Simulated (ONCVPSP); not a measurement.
# Transferability test, ONCV potential for uranium (U)

```
Element                 : U (Z = 92)
Generator               : ONCVPSP 4.0.1
Type                    : optimised norm-conserving Vanderbilt (ONCV)
Functional              : PW91
Relativity              : scalar-relativistic
Frozen core             : [Xe] 4f14 5d10
Valence charge          : 14
Reference configuration : 5f3 6s2 6p6 6d1 7s2
Partial waves           : 6s+7s: rc 2.50 bohr, ncon 4, nbas 7, qcut 3.7 1/bohr, 2 projectors; 6p: rc 2.70 bohr, ncon 4, nbas 8, qcut 6.1 1/bohr, 1 projector; 6d: rc 3.40 bohr, ncon 3, nbas 8, qcut 5.6 1/bohr, 3 projectors, debl 1.5 Ha; 5f: rc 2.00 bohr, ncon 4, nbas 8, qcut 7.4 1/bohr, 2 projectors, debl 3.2 Ha
Local potential         : polynomial inside 1.70 bohr (lpopt 4, dvloc0 6 Ha)
Core correction         : none
```

Energies are relative to the spin-unpolarised reference configuration 5f3 6s2 6p6 6d1 7s2; without spin polarisation the order of configurations can differ from experiment. Not all tests gave a result: 1 of 4 tests not solved or not reliable.

```json
{"valence configuration": "5f3 6s2 6p6 6d1 7s1", "charge": "+1", "ΔE all-electron (eV)": "6.754", "error AE − PS (meV)": "-4.4"}
{"valence configuration": "5f3 6s2 6p6 6d1 7s0", "charge": "+2", "ΔE all-electron (eV)": "18.836", "error AE − PS (meV)": "-12"}
{"valence configuration": "5f3 6s2 6p6 6d1 7s1.5", "charge": "+0.5", "ΔE all-electron (eV)": "2.744", "error AE − PS (meV)": "-1.8"}
```

Levels in the configuration 5f3 6s2 6p6 6d1 7s1.5:

```
level  all-electron (eV)  pseudo (eV)
   5f             -6.272       -6.279
   6s            -50.827      -50.834
   6p            -26.190      -26.190
   6d             -5.039       -5.037
   7s             -6.733       -6.734
```

Time and hardware: the ONCVPSP run behind this needed 6.5 s on one thread (processor not recorded).
